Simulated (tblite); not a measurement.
Species: C₃H₉FO₃Si₂.
Atom-mapped SMILES: `[CH3:1][CH2:2][O:3][C@@H:4]1[O:5][Si@@H:6]([F:7])[O:8][SiH2:9]1` (hydrogens: H10, H11, H12 on C1; H13, H14 on C2; H15 on C4; H16 on Si6; H17, H18 on Si9)

Geometry (GFN2-xTB, Å), atoms numbered from 1 in this order:
```xyz
18
C3H9FO3Si2 angstrom
C      2.8512    0.1561   -0.5295
C      1.6443   -0.6559   -0.0936
O      0.6420    0.2369    0.3800
C     -0.5396   -0.3704    0.7803
O     -1.1819   -1.0147   -0.3148
Si    -2.3213   -0.1675   -1.0828
F     -3.6097   -1.0974   -1.2151
O     -2.6399    1.0281   -0.0142
Si    -1.6872    1.0918    1.3092
H      2.5753    0.8257   -1.3391
H      3.6404   -0.5091   -0.8690
H      3.2168    0.7511    0.3027
H      1.2450   -1.2399   -0.9316
H      1.9136   -1.3509    0.7161
H     -0.3382   -1.1713    1.5079
H     -1.9682    0.3899   -2.3600
H     -0.9464    2.3372    1.2721
H     -2.5051    0.7664    2.4696
```

Computed with GFN2-xTB (tblite): harmonic, unscaled wavenumbers at the GFN2-xTB geometry, gas phase. Against measured fundamentals such values can be off by several per cent, at times by over 20. Modes of hydrogen on silicon can be 10 to 20 % off. One conformer, not necessarily the lowest.

Harmonic wavenumbers (cm⁻¹): 35.7, 68.1, 85.8, 113.6, 139.3, 185.5, 211.8, 264.8, 283.1, 347.9, 405.6, 456.0, 499.4, 576.2, 594.2, 610.7, 639.1, 681.5, 730.8, 745.9, 790.8, 835.5, 846.8, 894.1, 911.2, 918.3, 1010.9, 1076.6, 1099.1, 1126.4, 1147.9, 1224.1, 1246.8, 1309.7, 1343.5, 1398.4, 1474.1, 1487.5, 1493.4, 2321.4, 2387.1, 2492.9, 2844.0, 2863.6, 2917.5, 3045.8, 3051.5, 3055.3.

A = 2049, B = 758.5, C = 618.6 MHz; mass 168.007 u (most abundant isotopes); point group C1, symmetry number 1.

**Question.** Zero-point energy?

**Answer.** Half the sum of the wavenumbers: 27145 cm⁻¹ = 324.72 kJ/mol.

**Question.** Entropy at 350 K, 1 bar (ideal gas, RRHO, classical rotation)?

**Answer.** Translation 176.09, rotation 128.33, vibration 169.69: S = 474.1 J/(mol K).

**Question.** And Cp and H(350 K) − H(0)?

**Answer.** Cp = 200.55 J/(mol K), of which vibrations give 167.29 (their classical limit is 48 R = 399.1); H(350 K) − H(0) = 42.08 kJ/mol without the zero-point energy, 30.44 from vibrations.

**Question.** What must be added to the electronic energy to get the Gibbs energy at 350 K and 1 bar?

**Answer.** ZPE + [H(350 K) − H(0)] − T·S = 324.72 + 42.08 − 165.94 = 200.86 kJ/mol.

**Question.** How do the functions run with temperature in this model?

**Answer.** 
```
T (K)  S (J/(mol K))  Cp (J/(mol K))  H − H(0) (kJ/mol)  G − H(0) (kJ/mol)  ln q(vib)
  100          307.7            86.8               5.94             -24.83       2.26
  200          382.0           133.1              16.93             -59.48       5.39
  300          444.8           179.4              32.58            -100.88       8.45
  500          554.8           252.3              76.26            -201.16      14.35
  800          688.9           316.7             162.57            -388.52      22.49
 1000          762.6           343.6             228.75            -533.84      27.39
```

q(vib) and H(0) count from the zero-point level.

**Question.** Which modes carry the vibrational entropy at 350 K?

**Answer.** 35.7 cm⁻¹: 24.28; 68.1 cm⁻¹: 18.93; 85.8 cm⁻¹: 17.02; 113.6 cm⁻¹: 14.72; 139.3 cm⁻¹: 13.06; 185.5 cm⁻¹: 10.77 J/(mol K); the other 42 give 70.92 together.

Hindered rotation and anharmonicity are outside this model. Other conformers, if any are populated, would add a mixing term that is left out. The structure is chiral; the term R ln 2 for an equal mix with its mirror image is left out.

The GFN2-xTB harmonic vibrations run behind this (18 atoms in its input) took 1.4 s of wall time on one thread of Arm Neoverse N1. The host was shared with other jobs.
